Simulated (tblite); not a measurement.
Question: Write Cartesian coordinates for `FC(F)C1=[C]CCO1` [radical] as optimised with GFN2-xTB. (Doublet state.)

Answer: 
```xyz
13
C5H5F2O angstrom
F      2.7547   -0.6900    0.9483
C      2.1850    0.1053    0.0089
F      2.7457   -0.2573   -1.1714
C      0.7013   -0.0609   -0.0185
C     -0.0635   -1.1099   -0.2363
C     -1.5085   -0.8089   -0.1645
C     -1.4326    0.7109    0.1565
O     -0.0443    1.0808    0.2274
H      2.4647    1.1479    0.2210
H     -2.0147   -1.0087   -1.1092
H     -2.0053   -1.3746    0.6239
H     -1.8889    0.9487    1.1203
H     -1.8980    1.3171   -0.6242
```

Orientation and origin are arbitrary. Atoms count from 1 in this order. C4 (carbon bonded to 2 C and O) is planar (angles 132.0°, 116.1° and 111.9°, sum 360.0°, 0.00 Å off the plane of its three neighbours). The C–C distances run from 1.316 Å (C4=C5, drawn double) to 1.555 Å (C6–C7, drawn single), a spread of 0.239 Å. O8 (oxygen bonded to 2 C) is bent (angle 107.4°). The 5-membered ring C4–C5–C6–C7–O8 has internal angles of 99.3° to 113.4° (sum 540°, against 540° for a flat polygon); it is planar, 0.00 Å rms from its mean plane, widest ring torsion 0°.

Bonds between heavy atoms (Å): F1–C2 1.356, C2–F3 1.356, C2–C4 1.493, C4=C5 1.316, C5–C6 1.478, C6–C7 1.555, C7–O8 1.438, C4–O8 1.386.

Computed geometry: GFN2-xTB, gas phase. This method treats the open shell by occupation alone, without spin polarisation.

Point group: Cs (every atom within 0.08 Å of its image). Its GFN2-xTB frequencies are all real (lowest 24 cm⁻¹). Torsions: F1–C2–C4–C5 -59°. 3 starts were optimised and ended at 0.00, 0.01 and 1.77 kcal/mol (GFN2-xTB); the lowest of these is shown.

One conformer stands for the species.

Wall times with 13 atoms in the input: GFN2-xTB harmonic vibrations run, 0.25 s; GFN2-xTB geometry optimisation, 0.41 s. They ran on one thread of Arm Neoverse V2. This isn't a like-for-like benchmark. The hosts were shared with other jobs, which can slow a run.
